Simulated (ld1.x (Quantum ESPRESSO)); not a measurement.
## How hard is this Pb TM potential?

Pb (Z = 82), norm-conserving Troullier–Martins (Kleinman–Bylander form), made with ld1.x (Quantum ESPRESSO) 7.5 (PBE, fully relativistic). Core [Xe] 4f14 5d10, reference 6s2 6p1.5 (charge +0.5). Waves: 6p (bound): rc 2.35 bohr; 6s (bound): rc 2.00 bohr. Local part: the s channel. Core correction: none.

Open shells are filled in proportion to 2j + 1 (rel_dist='average').

The pseudo-atom Hamiltonian at the reference potential is diagonalised in spherical Bessel functions j_l(qr) that vanish at 20 bohr, with q² up to the cutoff. All-electron valence levels (Ry): 6p1/2 -0.5697, 6p3/2 -0.4481, 6s -1.1339.

Q: How do the lowest levels (Ry) of each channel move with the cutoff, and are there ghosts?

A:

| cutoff (Ry) | p1/2 #1 | p3/2 #1 | p3/2 #2 | s #1 | d #1 | d #2 | f #1 | f #2 | Σ f·Δε (mRy) |
| --- | --- | --- | --- | --- | --- | --- | --- | --- | --- |
| 8 | -0.5551 | -0.4445 | -0.0728 | -1.1092 | -0.1104 | 0.0024 | 0.0257 | 0.1282 | 60.2 |
| 10 | -0.5627 | -0.4468 | -0.0732 | -1.1208 | -0.1106 | 0.0024 | 0.0257 | 0.1282 | 30.9 |
| 12 | -0.5671 | -0.4473 | -0.0733 | -1.1225 | -0.1112 | 0.0021 | 0.0257 | 0.1282 | 24.8 |
| 15 | -0.5690 | -0.4474 | -0.0733 | -1.1228 | -0.1120 | 0.0018 | 0.0257 | 0.1282 | 23.2 |
| 18 | -0.5690 | -0.4476 | -0.0733 | -1.1262 | -0.1130 | 0.0014 | 0.0257 | 0.1282 | 16.1 |
| 21 | -0.5691 | -0.4479 | -0.0733 | -1.1294 | -0.1133 | 0.0013 | 0.0257 | 0.1282 | 9.5 |
| 25 | -0.5694 | -0.4480 | -0.0734 | -1.1318 | -0.1134 | 0.0012 | 0.0257 | 0.1282 | 4.4 |
| 30 | -0.5696 | -0.4481 | -0.0734 | -1.1333 | -0.1135 | 0.0012 | 0.0257 | 0.1282 | 1.2 |
| 35 | -0.5697 | -0.4481 | -0.0734 | -1.1335 | -0.1135 | 0.0012 | 0.0257 | 0.1282 | 0.8 |
| 40 | -0.5697 | -0.4481 | -0.0734 | -1.1336 | -0.1135 | 0.0012 | 0.0257 | 0.1282 | 0.7 |
| 45 | -0.5697 | -0.4481 | -0.0734 | -1.1337 | -0.1135 | 0.0012 | 0.0257 | 0.1282 | 0.5 |
| 400 | -0.5697 | -0.4481 | -0.0734 | -1.1339 | -0.1135 | 0.0012 | 0.0257 | 0.1282 | 0.0 |

Result: no extra level below or beside the all-electron valence levels (p1/2, p3/2, s, d, f tested); 10 mRy is reached at 21 Ry and 1 mRy at 35 Ry.

The run behind this took 2.7 s of wall time on one thread (processor not recorded).
